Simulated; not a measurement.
Relaxation of Cl2Cu2 (start arrangement: tetrahedron, atoms in the order Cu-Cl-Cu-Cl). Method: PBE0-D3(BJ)/def2-TZVP, restricted as run.

Input:
```yaml
crystal:
  periodic: [false, false, false]
  atoms:
    - { symbol: Cu, position_ang: [0.0, 0.0, 1.3845] }
    - { symbol: Cl, position_ang: [1.3157, 0.0, -0.4615] }
    - { symbol: Cu, position_ang: [-0.6579, 1.1395, -0.4615] }
    - { symbol: Cl, position_ang: [-0.6579, -1.1395, -0.4615] }
basis:
  gaussian: { orbitals: def2-TZVP }
hamiltonian:
  xc: pbe0
  dispersion: d3bj
magnetization:
  spin_polarized: false
relax:
  f_tol: 0.004
  max_steps: 150
  escape_saddle: false
```

Output:

```
[...]
integrals: 0.17 GiB planned
1462 factors; integrals over basis functions are off by at most 3.6e-4 eV
mean field: 1.36 GiB planned
mean field evaluation 1: about -114299.2137 eV, gradient 8.0e1 eV
mean field evaluation 2: about -114151.2305 eV, gradient 4.1e2 eV
mean field evaluation 4: about -114302.7123 eV, gradient 3.3e1 eV
mean field evaluation 8: about -114305.2933 eV, gradient 1.6e0 eV
mean field evaluation 16: about -114305.5213 eV, gradient 3.6e-3 eV
mean field evaluation 32: about -114305.5221 eV, gradient 6.3e-3 eV
mean field evaluation 64: about -114305.2792 eV, gradient 4.4e0 eV
mean field -114305.52211979 eV, -4200.6504588366 hartree, gradient 2.7e-6 eV, S^2 0.000000; 6 other end points of the search recorded, 0 dependent functions left out
the calculation of the forces begins
reference -114305.52215114 eV, -4200.6504599885 hartree; 46, 46 occupied and 118, 118 virtual orbitals, 1462 factors
relax step   1: F+E_penalty+E_count = -114305.67560045 eV  Δ(F+E_penalty+E_count) = +0.000e0 eV  max|allowed force component| = 7.934e0 eV/Å  Δτ_max = 0.0000 Å  (260 SCF iters, accepted)
these checks for a lower state are left out or cut short: starts, cluster_reference, orbital_swaps, neighbouring_geometries, increment
integrals: 0.17 GiB planned
1462 factors; integrals over basis functions are off by at most 3.9e-4 eV
mean field: 1.36 GiB planned
mean field -114307.88592861 eV, -4200.7373272086 hartree, gradient 1.1e-5 eV, S^2 0.000000; 0 other end points of the search recorded, 0 dependent functions left out
the calculation of the forces begins
reference -114307.88595902 eV, -4200.7373283262 hartree; 46, 46 occupied and 118, 118 virtual orbitals, 1462 factors
relax step   2: F+E_penalty+E_count = -114308.03825878 eV  Δ(F+E_penalty+E_count) = -2.363e0 eV  max|allowed force component| = 3.157e0 eV/Å  Δτ_max = 0.1974 Å  (45 SCF iters, accepted)
these checks for a lower state are left out or cut short: starts, cluster_reference, orbital_swaps, neighbouring_geometries, increment
integrals: 0.17 GiB planned
1462 factors; integrals over basis functions are off by at most 4.8e-4 eV
mean field: 1.35 GiB planned
mean field -114308.90537143 eV, -4200.7747910410 hartree, gradient 3.2e-5 eV, S^2 0.000000; 0 other end points of the search recorded, 0 dependent functions left out
the calculation of the forces begins
reference -114308.90540264 eV, -4200.7747921882 hartree; 46, 46 occupied and 118, 118 virtual orbitals, 1462 factors
relax step   3: F+E_penalty+E_count = -114309.05580320 eV  Δ(F+E_penalty+E_count) = -1.018e0 eV  max|allowed force component| = 1.262e0 eV/Å  Δτ_max = 0.1955 Å  (37 SCF iters, accepted)
these checks for a lower state are left out or cut short: starts, cluster_reference, orbital_swaps, neighbouring_geometries, increment
integrals: 0.17 GiB planned
1462 factors; integrals over basis functions are off by at most 5.6e-4 eV
mean field: 1.36 GiB planned
mean field evaluation 96: about -114309.5682 eV, gradient 4.3e-3 eV
mean field -114309.56824991 eV, -4200.7991513759 hartree, gradient 2.4e-5 eV, S^2 0.000000; 0 other end points of the search recorded, 0 dependent functions left out
the calculation of the forces begins
reference -114309.56828175 eV, -4200.7991525462 hartree; 46, 46 occupied and 118, 118 virtual orbitals, 1462 factors
relax step   4: F+E_penalty+E_count = -114309.71687129 eV  Δ(F+E_penalty+E_count) = -6.611e-1 eV  max|allowed force component| = 7.570e-1 eV/Å  Δτ_max = 0.2000 Å  (36 SCF iters, accepted)
these checks for a lower state are left out or cut short: starts, cluster_reference, orbital_swaps, neighbouring_geometries, increment
integrals: 0.17 GiB planned
1462 factors; integrals over basis functions are off by at most 5.6e-4 eV
mean field: 1.37 GiB planned
mean field -114309.99484654 eV, -4200.8148285129 hartree, gradient 3.0e-5 eV, S^2 0.000000; 0 other end points of the search recorded, 0 dependent functions left out
the calculation of the forces begins
reference -114309.99487917 eV, -4200.8148297122 hartree; 46, 46 occupied and 118, 118 virtual orbitals, 1462 factors
relax step   5: F+E_penalty+E_count = -114310.14111500 eV  Δ(F+E_penalty+E_count) = -4.242e-1 eV  max|allowed force component| = 4.320e-1 eV/Å  Δτ_max = 0.2000 Å  (35 SCF iters, accepted)
these checks for a lower state are left out or cut short: starts, cluster_reference, orbital_swaps, neighbouring_geometries, increment
integrals: 0.17 GiB planned
1461 factors; integrals over basis functions are off by at most 5.5e-4 eV
mean field: 1.37 GiB planned
mean field -114310.27066384 eV, -4200.8249646116 hartree, gradient 1.4e-5 eV, S^2 0.000000; 0 other end points of the search recorded, 0 dependent functions left out
the calculation of the forces begins
reference -114310.27069714 eV, -4200.8249658356 hartree; 46, 46 occupied and 118, 118 virtual orbitals, 1461 factors
relax step   6: F+E_penalty+E_count = -114310.41494358 eV  Δ(F+E_penalty+E_count) = -2.738e-1 eV  max|allowed force component| = 2.629e-1 eV/Å  Δτ_max = 0.2000 Å  (40 SCF iters, accepted)
these checks for a lower state are left out or cut short: starts, cluster_reference, orbital_swaps, neighbouring_geometries, increment
integrals: 0.17 GiB planned
1459 factors; integrals over basis functions are off by at most 4.1e-4 eV
mean field: 1.38 GiB planned
mean field -114310.37038579 eV, -4200.8286293259 hartree, gradient 1.6e-5 eV, S^2 0.000000; 0 other end points of the search recorded, 0 dependent functions left out
the calculation of the forces begins
reference -114310.37041955 eV, -4200.8286305665 hartree; 46, 46 occupied and 118, 118 virtual orbitals, 1459 factors
relax step   7: F+E_penalty+E_count = -114310.51369537 eV  Δ(F+E_penalty+E_count) = -9.875e-2 eV  max|allowed force component| = 3.960e-2 eV/Å  Δτ_max = 0.1787 Å  (40 SCF iters, accepted)
these checks for a lower state are left out or cut short: starts, cluster_reference, orbital_swaps, neighbouring_geometries, increment
integrals: 0.17 GiB planned
1459 factors; integrals over basis functions are off by at most 3.9e-4 eV
mean field: 1.38 GiB planned
mean field evaluation 128: about -114310.3713 eV, gradient 1.8e-2 eV
mean field -114310.37128857 eV, -4200.8286625025 hartree, gradient 1.5e-5 eV, S^2 0.000000; 0 other end points of the search recorded, 0 dependent functions left out
the calculation of the forces begins
reference -114310.37132236 eV, -4200.8286637442 hartree; 46, 46 occupied and 118, 118 virtual orbitals, 1459 factors
relax step   8: F+E_penalty+E_count = -114310.51450059 eV  Δ(F+E_penalty+E_count) = -8.052e-4 eV  max|allowed force component| = 8.871e-3 eV/Å  Δτ_max = 0.0157 Å  (43 SCF iters, accepted)
these checks for a lower state are left out or cut short: starts, cluster_reference, orbital_swaps, neighbouring_geometries, increment
integrals: 0.17 GiB planned
1459 factors; integrals over basis functions are off by at most 3.9e-4 eV
mean field: 1.38 GiB planned
mean field -114310.37130832 eV, -4200.8286632283 hartree, gradient 2.2e-5 eV, S^2 0.000000; 0 other end points of the search recorded, 0 dependent functions left out
the calculation of the forces begins
reference -114310.37134211 eV, -4200.8286644699 hartree; 46, 46 occupied and 118, 118 virtual orbitals, 1459 factors
relax step   9: F+E_penalty+E_count = -114310.51451226 eV  Δ(F+E_penalty+E_count) = -1.167e-5 eV  max|allowed force component| = 1.487e-3 eV/Å  Δτ_max = 0.0009 Å  (28 SCF iters, accepted)
integrals: 0.17 GiB planned
1459 factors; integrals over basis functions are off by at most 3.9e-4 eV
mean field: 1.38 GiB planned
mean field evaluation 160: about -114310.3713 eV, gradient 1.1e-5 eV
mean field -114310.37130832 eV, -4200.8286632283 hartree, gradient 2.2e-5 eV, S^2 0.000000; 1 other end points of the search recorded, 0 dependent functions left out
the calculation of the forces begins
reference -114310.37134211 eV, -4200.8286644699 hartree; 46, 46 occupied and 118, 118 virtual orbitals, 1459 factors
Total energy: -114310.51454605 eV, -4200.8339271176 hartree
Atom 0 at     0.348968    -0.604455     0.986482 Å, force     0.000358    -0.000614     0.001122 eV/Å
Atom 1 at     1.653091     0.954451     0.000007 Å, force     0.001487     0.000803    -0.000043 eV/Å
Atom 2 at    -0.348984     0.604396    -0.986550 Å, force    -0.000402     0.000700    -0.001034 eV/Å
Atom 3 at    -1.653175    -0.954392     0.000062 Å, force    -0.001442    -0.000888    -0.000044 eV/Å
Dipole moment:     0.000020    -0.000036    -0.000057 e Å
```

Vibrations at the relaxed geometry, end of the output:

```
integrals: 0.16 GiB planned
1458 factors; integrals over basis functions are off by at most 2.3e-4 eV
mean field: 1.37 GiB planned
mean field -114310.37129948 eV, -4200.8286629034 hartree, gradient 3.0e-6 eV, S^2 0.000000; 0 other end points of the search recorded, 0 dependent functions left out
the calculation of the forces begins
reference -114310.37133327 eV, -4200.8286641449 hartree; 46, 46 occupied and 118, 118 virtual orbitals, 1458 factors
Total energy: -114310.51454945 eV, -4200.8339272427 hartree
Atom 0 at     0.348968    -0.604455     0.986482 Å, force     0.000374    -0.000647     0.001167 eV/Å
Atom 1 at     1.653091     0.954451     0.000007 Å, force     0.001451     0.000803    -0.000068 eV/Å
Atom 2 at    -0.348984     0.604396    -0.986550 Å, force    -0.000404     0.000699    -0.001031 eV/Å
Atom 3 at    -1.653175    -0.954391     0.000062 Å, force    -0.001421    -0.000855    -0.000068 eV/Å
Dipole moment:     0.000021    -0.000036    -0.000057 e Å
Vibrations: 89.38 165.82 167.57 198.54 305.01 316.96 cm⁻¹, zero-point energy 0.077073 eV
```

Outcome: the atoms rearrange to a network that is planar, 4 bonds (2 Cl with 2 neighbours, 2 Cu with 2 neighbours); minimum. Bonds are judged by distance (1.2 times the sum of covalent radii, 1.32 for bridging hydrogen, 1.5 where pieces are held stiffly; atoms across a flat four-ring of two O, N, S or halogen bridges, and doubly bridged s-block atoms, are not joined).
